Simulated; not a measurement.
Task: All-electron atom: Md+ in [Hg] 5f13 6p5.75 7s1 6d0.25 (fractional occupations, a model configuration). Method: scalar-relativistic Kohn-Sham, revPBE, spin-polarised, spherical densities, point nucleus; open shells are filled with parallel spins first (spin-orbit coupling, left out, can overturn this in heavy ions); computed with a radial shooting solver on a logarithmic mesh with Libxc functionals. Some entries of the table are withheld. Estimate them.

orbital,occ.,eigenvalue (eV),<r> (bohr),<r^2> (bohr^2)
1s up,1,-146703.7,0.01176,0.0001975
1s down,1,-146703.7,0.01176,0.0001975
2s up,1,-28468.89,0.04937,0.002916
2s down,1,-28468.88,0.04937,0.002916
2p up,3,-22701.65,0.04751,0.002775
2p down,3,-22701.63,0.04751,0.002775
3s up,1,-7397.938,0.1278,0.01875
3s down,1,-7397.786,0.1278,0.01875
3p up,3,-5832.849,0.1346,0.02106
3p down,3,-5832.686,0.1346,0.02106
3d up,5,-4683.111,0.1231,0.01770
3d down,5,-4682.979,0.1231,0.01770
4s up,1,-1986.849,0.2743,0.08490
4s down,1,-1986.741,0.2743,0.08490
4p up,3,-1478.610,0.3003,0.1023
4p down,3,-1478.519,0.3003,0.1023
4d up,5,-1040.414,0.3102,0.1105
4d down,5,-1040.311,0.3102,0.1105
4f up,7,-600.1244,0.2995,0.1041
4f down,7,-599.9702,0.2995,0.1040
5s up,1,-463.1218,0.5553,0.3447
5s down,1,-462.6742,0.5552,0.3445
5p up,3,-300.0879,0.6323,0.4487
5p down,3,-299.5317,0.6321,0.4484
5d up,5,-149.4974,0.7297,0.6046
5d down,5,-148.8515,0.7293,0.6041
6s up,1,-70.0752,1.226,1.681
6s down,1,-69.3309,1.225,1.680
6p up,3,-33.1900,1.578,2.817
6p down,2.75,-32.4142,1.574,2.800
5f up,7,-13.4078,1.080,1.452
5f down,6,-12.6613,1.077,1.441
7s up,1,-10.2792,3.392,12.94
7s down,0,-9.2629,3.405,13.02
6d up,0.25,(1),(2),10.47
6d down,0,(3),(4),10.42
7p up,0,-5.5298,4.843,26.42

Result: 
(1) 6d up eigenvalue (eV): -6.7802
(2) 6d up <r> (bohr): 2.960
(3) 6d down eigenvalue (eV): -5.8060
(4) 6d down <r> (bohr): 2.952

Time and hardware: the run behind this took 0.69 s on one thread (processor not recorded).
